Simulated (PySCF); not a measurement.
PySCF input file for Ga(H)2(Cl)(MeCN) (C2H5ClGaN), SMILES N#CC.[GaH2][Cl] (of its parts, which are bonded in the computed structure), neutral, multiplicity 1, TDDFT-PBE/def2-SVPD. The structure is a stationary point at PBE-D3(BJ)/def2-SVP. The structure was generated by enumeration; whether it is a known compound was not checked.

```python
import numpy as np
from pyscf import gto, scf, dft, tdscf

mol = gto.M(
    atom='''
    Ga    0.72339650    0.94342839    0.00000000
    H     1.41499566    1.10334983    1.40739784
    H     1.41499566    1.10334983   -1.40739784
    Cl   -1.43366792    1.44885163    0.00000000
    C    -0.41872036   -3.66250786    0.00000000
    C     0.05429554   -2.29192933    0.00000000
    N     0.41980563   -1.18554504   -0.00000000
    H    -1.52704686   -3.67328569    0.00000000
    H    -0.05398599   -4.19236659   -0.90213432
    H    -0.05398598   -4.19236659    0.90213432
    ''',
    basis='def2-SVPD',
    charge=0,
    spin=0,
    symmetry=True,
    max_memory=1600,
    verbose=4,
)
mf = dft.RKS(mol, xc='pbe').density_fit(auxbasis='def2-universal-jkfit')
mf.grids.level = 3
mf.conv_tol = 1e-9
mf.max_cycle = 100
mf.kernel()
mf.grids = dft.Grids(mol).set(level=1).build(with_non0tab=True)  # coarser grid for the response kernel
td = tdscf.TDDFT(mf)
td.singlet = True
td.nstates = 10
td.conv_tol = 1e-4
td.positive_eig_threshold = 1e-6
td.kernel(x0=td.get_init_guess(mf, 15))
td.analyze()
tt = tdscf.TDA(mf)
tt.singlet = False
tt.nstates = 4
tt.conv_tol = 1e-4
tt.positive_eig_threshold = 1e-6
tt.kernel(x0=tt.get_init_guess(mf, 9))
tt.analyze(verbose=3)
```

Program output:

```
PySCF version 2.14.0

[INPUT] verbose = 4
[INPUT] num. atoms = 10
[INPUT] num. electrons = 72
[INPUT] charge = 0
[INPUT] spin (= nelec alpha-beta = 2S) = 0
[INPUT] symmetry True subgroup None
[INPUT] Mole.unit = angstrom
[INPUT] Symbol           X                Y                Z      unit          X                Y                Z       unit  Magmom
[INPUT]  1 Ga     0.723396500000   0.943428390000   0.000000000000 AA    1.367021264469   1.782821275239   0.000000000000 Bohr   0.0
[INPUT]  2 H      1.414995660000   1.103349830000   1.407397840000 AA    2.673954264848   2.085028998285   2.659596465904 Bohr   0.0
[INPUT]  3 H      1.414995660000   1.103349830000  -1.407397840000 AA    2.673954264848   2.085028998285  -2.659596465904 Bohr   0.0
[INPUT]  4 Cl    -1.433667920000   1.448851630000   0.000000000000 AA   -2.709239722375   2.737932775830   0.000000000000 Bohr   0.0
[INPUT]  5 C     -0.418720360000  -3.662507860000   0.000000000000 AA   -0.791266803179  -6.921136784467   0.000000000000 Bohr   0.0
[INPUT]  6 C      0.054295540000  -2.291929330000   0.000000000000 AA    0.102603700385  -4.331118730558   0.000000000000 Bohr   0.0
[INPUT]  7 N      0.419805630000  -1.185545040000   0.000000000000 AA    0.793317666250  -2.240355433937   0.000000000000 Bohr   0.0
[INPUT]  8 H     -1.527046860000  -3.673285690000   0.000000000000 AA   -2.885700344777  -6.941503931384   0.000000000000 Bohr   0.0
[INPUT]  9 H     -0.053985990000  -4.192366590000  -0.902134320000 AA   -0.102018735664  -7.922424668877  -1.704786792371 Bohr   0.0
[INPUT] 10 H     -0.053985980000  -4.192366590000   0.902134320000 AA   -0.102018716766  -7.922424668877   1.704786792371 Bohr   0.0

nuclear repulsion = 378.166019942259
point group symmetry = Cs
symmetry origin: [-4.19939134e-09  4.46185341e-09  0.00000000e+00]
symmetry axis x: [1.00000000e+00 8.75219521e-10 1.66382693e-10]
symmetry axis y: [ 8.75219521e-10 -1.00000000e+00  4.94737506e-18]
symmetry axis z: [-1.66382693e-10  1.97970146e-18  1.00000000e+00]
num. orbitals of irrep A' = 109
num. orbitals of irrep A" = 56
number of shells = 69
number of NR pGTOs = 265
number of NR cGTOs = 165
basis = def2-SVPD
ecp = {}


******** <class 'pyscf.df.df_jk.DFSymAdaptedRKS'> ********
method = DFSymAdaptedRKS
initial guess = minao
damping factor = 0
level_shift factor = 0
DIIS = <class 'pyscf.scf.diis.CDIIS'>
diis_start_cycle = 1
diis_space = 8
diis_damp = 0
SCF conv_tol = 1e-09
SCF conv_tol_grad = None
SCF max_cycles = 100
direct_scf = False
XC library pyscf.dft.libxc version 7.1.2
    S. Lehtola, C. Steigemann, M. J. T. Oliveira, and M. A. L. Marques,  SoftwareX 7, 1–5 (2018)
XC functionals = pbe
    J. P. Perdew, K. Burke, and M. Ernzerhof,  Phys. Rev. Lett. 77, 3865 (1996)
    J. P. Perdew, K. Burke, and M. Ernzerhof,  Phys. Rev. Lett. 78, 1396 (1997)
    J. P. Perdew, K. Burke, and M. Ernzerhof,  Phys. Rev. Lett. 77, 3865 (1996)
    J. P. Perdew, K. Burke, and M. Ernzerhof,  Phys. Rev. Lett. 78, 1396 (1997)
radial grids:
    Treutler-Ahlrichs [JCP 102, 346 (1995); DOI:10.1063/1.469408] (M4) radial grids

becke partition: Becke, JCP 88, 2547 (1988); DOI:10.1063/1.454033
pruning grids: <function nwchem_prune>
grids dens level: 3
symmetrized grids: True
atomic radii adjust function: <function treutler_atomic_radii_adjust>
small_rho_cutoff = 0
Freeze 0 electrons in irreps []
    72 free electrons in irreps A' A"
Set gradient conv threshold to 3.16228e-05
Initial guess from minao.
tot grids = 130968
init E= -2517.55150452599
HOMO (A") = -0.30079595065436  LUMO (A') = -0.077041476388195  gap/eV = 6.08867
cycle= 1 E= -2517.83750089134  delta_E= -0.286  |g|= 0.805  |ddm|= 4.51
HOMO (A") = -0.155222684173013  LUMO (A') = -0.0652755209717171  gap/eV = 2.44759
cycle= 2 E= -2517.54526928672  delta_E= 0.292  |g|= 1.48  |ddm|= 2.37
HOMO (A") = -0.220972012040197  LUMO (A') = -0.0731164421626005  gap/eV = 4.02335
cycle= 3 E= -2517.87736802265  delta_E= -0.332  |g|= 0.532  |ddm|= 1.67
HOMO (A") = -0.220213137115873  LUMO (A') = -0.0732394034615522  gap/eV = 3.99936
cycle= 4 E= -2517.93748617389  delta_E= -0.0601  |g|= 0.0739  |ddm|= 0.463
HOMO (A") = -0.222410024156245  LUMO (A') = -0.0785220210718514  gap/eV = 3.91539
cycle= 5 E= -2517.93865308476  delta_E= -0.00117  |g|= 0.0299  |ddm|= 0.121
HOMO (A") = -0.224756226311266  LUMO (A') = -0.0769469642624752  gap/eV = 4.02209
cycle= 6 E= -2517.93894657805  delta_E= -0.000293  |g|= 0.0049  |ddm|= 0.0433
HOMO (A") = -0.223821992203026  LUMO (A') = -0.0767952501296993  gap/eV = 4.00080
cycle= 7 E= -2517.93895291628  delta_E= -6.34e-06  |g|= 0.000893  |ddm|= 0.00861
HOMO (A") = -0.223866406220163  LUMO (A') = -0.0768451612861938  gap/eV = 4.00065
cycle= 8 E= -2517.93895312916  delta_E= -2.13e-07  |g|= 0.000228  |ddm|= 0.00186
HOMO (A") = -0.2238510348252  LUMO (A') = -0.0768217139314693  gap/eV = 4.00087
cycle= 9 E= -2517.93895314485  delta_E= -1.57e-08  |g|= 5.07e-05  |ddm|= 0.000481
HOMO (A") = -0.223853577511123  LUMO (A') = -0.0768306121123423  gap/eV = 4.00070
cycle= 10 E= -2517.93895314567  delta_E= -8.2e-10  |g|= 1.48e-05  |ddm|= 0.000118
HOMO (A") = -0.223854586089677  LUMO (A') = -0.0768267671158487  gap/eV = 4.00083
Extra cycle  E= -2517.93895314559  delta_E= 8.37e-11  |g|= 2.35e-05  |ddm|= 4.62e-05
converged SCF energy = -2517.93895314559
tot grids = 41576
Overwritten attributes  positive_eig_threshold  of <class 'pyscf.tdscf.rks.CasidaTDDFT'>


******** <class 'pyscf.tdscf.rks.CasidaTDDFT'> for <class 'pyscf.df.df_jk.DFSymAdaptedRKS'> ********
nstates = 10 singlet
deg_eia_thresh = 1.000e-03
wfnsym = None
conv_tol = 0.0001
eigh lindep = 1e-12
eigh level_shift = 0
eigh max_cycle = 100


Excitation energies (eV)
[4.01651319 4.14528505 4.5594849  4.59634927 5.10066432 5.18318853
 5.34385619 5.43879344 5.47409381 5.63316686]

** Singlet excitation energies and oscillator strengths **
Excited State   1:   A"      4.01651 eV    308.69 nm  f=0.0003
      36 -> 37       -0.70698
Excited State   2:   A'      4.14529 eV    299.10 nm  f=0.0145
      36 -> 38        0.70422
Excited State   3:   A'      4.55948 eV    271.93 nm  f=0.0161
      35 -> 37       -0.70263
Excited State   4:   A"      4.59635 eV    269.74 nm  f=0.0000
      35 -> 38        0.70685
Excited State   5:   A"      5.10066 eV    243.07 nm  f=0.0001
      36 -> 39       -0.70682
Excited State   6:   A"      5.18319 eV    239.20 nm  f=0.0001
      34 -> 37       -0.70658
Excited State   7:   A'      5.34386 eV    232.01 nm  f=0.0217
      33 -> 37       -0.32787
      34 -> 38       -0.62267
Excited State   8:   A"      5.43879 eV    227.96 nm  f=0.0007
      33 -> 38        0.70524
Excited State   9:   A'      5.47409 eV    226.49 nm  f=0.0688
      33 -> 37        0.58329
      34 -> 38       -0.30561
      35 -> 39        0.23820
Excited State  10:   A'      5.63317 eV    220.10 nm  f=0.0455
      33 -> 37       -0.20265
      34 -> 38        0.10599
      35 -> 39        0.66373

** Transition electric dipole moments (AU) **
state          X           Y           Z        Dip. S.      Osc.
  1         0.0000      0.0000     -0.0511      0.0026      0.0003
  2        -0.1695     -0.3381      0.0000      0.1431      0.0145
  3         0.0542     -0.3761      0.0000      0.1444      0.0161
  4         0.0000      0.0000     -0.0145      0.0002      0.0000
  5         0.0000     -0.0000      0.0234      0.0005      0.0001
  6        -0.0000      0.0000     -0.0226      0.0005      0.0001
  7        -0.2509     -0.3202      0.0000      0.1655      0.0217
  8        -0.0000     -0.0000     -0.0721      0.0052      0.0007
  9         0.1609     -0.6979      0.0000      0.5130      0.0688
 10        -0.0419      0.5725     -0.0000      0.3295      0.0455

** Transition velocity dipole moments (imaginary part, AU) **
state          X           Y           Z        Dip. S.      Osc.
  1         0.0000      0.0000     -0.0078      0.0001      0.0003
  2        -0.0254     -0.0514      0.0000      0.0033      0.0144
  3         0.0101     -0.0621      0.0000      0.0040      0.0157
  4        -0.0000     -0.0000     -0.0040      0.0000      0.0001
  5         0.0000      0.0000      0.0069      0.0000      0.0002
  6        -0.0000     -0.0000     -0.0037      0.0000      0.0000
  7        -0.0492     -0.0626      0.0000      0.0063      0.0215
  8         0.0000      0.0000     -0.0149      0.0002      0.0007
  9         0.0329     -0.1384      0.0000      0.0202      0.0671
 10        -0.0102      0.1185     -0.0000      0.0141      0.0455

** Transition magnetic dipole moments (imaginary part, AU) **
state          X           Y           Z
  1         0.0158      0.1638     -0.0000
  2        -0.0000      0.0000      0.1826
  3        -0.0000      0.0000      0.0841
  4        -0.0873     -0.1329      0.0000
  5        -0.1451      0.1573     -0.0000
  6        -0.0772     -0.2331      0.0000
  7        -0.0000      0.0000      0.0964
  8        -0.0242      0.0821     -0.0000
  9        -0.0000      0.0000      0.2205
 10        -0.0000      0.0000      0.0366
Overwritten attributes  positive_eig_threshold  of <class 'pyscf.tdscf.rks.TDA'>


******** <class 'pyscf.tdscf.rks.TDA'> for <class 'pyscf.df.df_jk.DFSymAdaptedRKS'> ********
nstates = 4 triplet
deg_eia_thresh = 1.000e-03
wfnsym = None
conv_tol = 0.0001
eigh lindep = 1e-12
eigh level_shift = 0
eigh max_cycle = 100


Excitation energies (eV)
[3.97790166 4.06009035 4.43337454 4.56015691]

** Triplet excitation energies and oscillator strengths **
Excited State   1:   A"      3.97790 eV    311.68 nm  f=0.0000
Excited State   2:   A'      4.06009 eV    305.37 nm  f=0.0000
Excited State   3:   A'      4.43337 eV    279.66 nm  f=0.0000
Excited State   4:   A"      4.56016 eV    271.89 nm  f=0.0000
```

The run converged.

Cost: very roughly 60 core-seconds.
